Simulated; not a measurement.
Reactions of F₂H₃O₃Ta, SMILES `[OH][Ta]([OH])([OH])([F])[F]`.

Program: an electronic-structure code. Geometries: PBE0-D4/def2-TZVP. ΔE: electronic, gas phase. CCSD(T)/CBS adds triple-zeta CCSD(T) − MP2 to the extrapolated MP2 energy (def2 sets, frozen cores). This one scheme is used for every species. DFT in def2-TZVPP. B3LYP here is the variant with VWN-RPA as its local correlation; programs differ in this. Elements past krypton have def2 core potentials. For Ga, Ta, Ti outer-core shells are correlated without core-valence functions, which leaves a few kJ/mol of doubt a bond. Scalar relativity is left out up to krypton. One conformer a species, not always the lowest.

```tsv
reaction	ωB97X-V (eV)	B2PLYP (eV)	MP2/CBS(def2) (eV)	B3LYP-D4 (eV)
`[OH][Ta]([OH])([OH])([F])[F]` + `F[SiH]1CN1` → `[OH][Ta]([OH])([F])([F])[F]` + `O[SiH]1CN1`	-0.02	0.01	0.06	-0.01
`[OH][Ta]([OH])([OH])([F])[F]` + H–F → `[OH][Ta]([OH])([F])([F])[F]` + H₂O	-0.36	-0.33	-0.24	-0.35
`[OH][Ta]([OH])([OH])([F])[F]` + CH₃OH → `C[O][Ta]([OH])([OH])([F])[F]` + H₂O	-0.19	-0.23	-0.28	-0.23
`[OH][Ta]([OH])([OH])([F])[F]` + `[NH2][Ti]([OH])([OH])[F]` → `[OH][Ta]([OH])([F])([F])[F]` + `[NH2][Ti]([OH])([OH])[OH]`	0.22	0.21	0.21	0.20
`[OH][Ta]([OH])([OH])([F])[F]` + `C[O][Ga]([NH2])[NH2]` → `C[O][Ta]([OH])([OH])([F])[F]` + `[NH2][Ga]([NH2])[OH]`	-0.24	-0.29	-0.29	-0.25
```

(1) Give the CCSD(T)/CBS values in the same order. (An estimate is asked.)

Largest T1 diagnostic: 0.024, for `[NH2][Ti]([OH])([OH])[OH]`.

Results:

(1) Computed: 0.04, -0.27, -0.25, 0.20, -0.27 eV.

Wall times of runs on species here (2 to 12 atoms): PBE0-D4/def2-TZVPP single point (12 runs), 0.15 to 12 s each on 2 to 4 threads, plus one NVIDIA H100 GPU for one of the runs; PBE0-D4/def2-TZVP vibrational analysis (10 runs), 0.8 s to 8.5 min each on 2 to 4 threads. They ran on various AMD EPYC, Arm Neoverse and Intel Xeon processors (where recorded). Some hosts and some GPUs were shared with other jobs. The program was a development build.
